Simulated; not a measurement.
Values are calculated unless marked as measured or tabulated.
All-electron atom: Th31+ in [Kr] 4d10 4f13.

Level of theory: scalar-relativistic Kohn-Sham, r2SCAN, spin-polarised, spherical densities, finite nucleus; open shells are filled with parallel spins first (spin-orbit coupling, left out, can overturn this in heavy ions); meta-GGA in the generalised Kohn-Sham scheme; Fermi nuclear charge, rms radius 5.7848 fm (a radial shooting solver on a logarithmic mesh with Libxc functionals).

Energy parts (eV):
| part | energy |
|---|---|
| total | -707113.18 |
| kinetic | 824991.01 |
| electron-nucleus | -1727734.03 |
| Hartree | 207022.99 |
| exchange-correlation | -11393.15 |

Orbitals (lengths in bohr, moments of r in powers of bohr; r(max) is where P^2 peaks; r(90%) holds 90 % of the orbital's charge):
\begin{tabular}{lrrrr}
orbital & occ. & eigenvalue (eV) & r(90%) & r(max) \\ \hline
1s up & 1 & -110980.6 & 0.0261 & 0.008451 \\
1s down & 1 & -110980.6 & 0.0261 & 0.008451 \\
2s up & 1 & -21368.99 & 0.0924 & 0.04993 \\
2s down & 1 & -21368.97 & 0.0924 & 0.04993 \\
2p up & 3 & -18043.06 & 0.0897 & 0.04241 \\
2p down & 3 & -18043.03 & 0.0897 & 0.04241 \\
3s up & 1 & -6041.993 & 0.224 & 0.1410 \\
3s down & 1 & -6040.359 & 0.224 & 0.1410 \\
3p up & 3 & -5108.677 & 0.233 & 0.1431 \\
3p down & 3 & -5106.965 & 0.233 & 0.1431 \\
3d up & 5 & -4270.194 & 0.219 & 0.1170 \\
3d down & 5 & -4268.893 & 0.219 & 0.1170 \\
4s up & 1 & -2167.998 & 0.467 & 0.3130 \\
4s down & 1 & -2165.707 & 0.468 & 0.3131 \\
4p up & 3 & -1856.613 & 0.503 & 0.3324 \\
4p down & 3 & -1854.490 & 0.503 & 0.3324 \\
4d up & 5 & -1533.275 & 0.528 & 0.3342 \\
4d down & 5 & -1531.136 & 0.529 & 0.3342 \\
4f up & 7 & -1191.527 & 0.532 & 0.2887 \\
4f down & 6 & -1189.060 & 0.533 & 0.2889 \\
\end{tabular}

The highest occupied level is 4f down at -1189.1 eV. The density falls to 0.001 e/bohr^3 at r = 1.14 bohr. Summed over all electrons, <r^2> = 4.867 bohr^2, which gives a Langevin (diamagnetic) susceptibility term of -3.85 x 10^-6 cm^3/mol. The spin density at the nucleus is -12.75 e/bohr^3 (1s 0.04, 2s -2.23, 3s -38.84, 4s 28.28).

Cost: the run behind this took 0.14 s of wall time on one thread (processor not recorded).
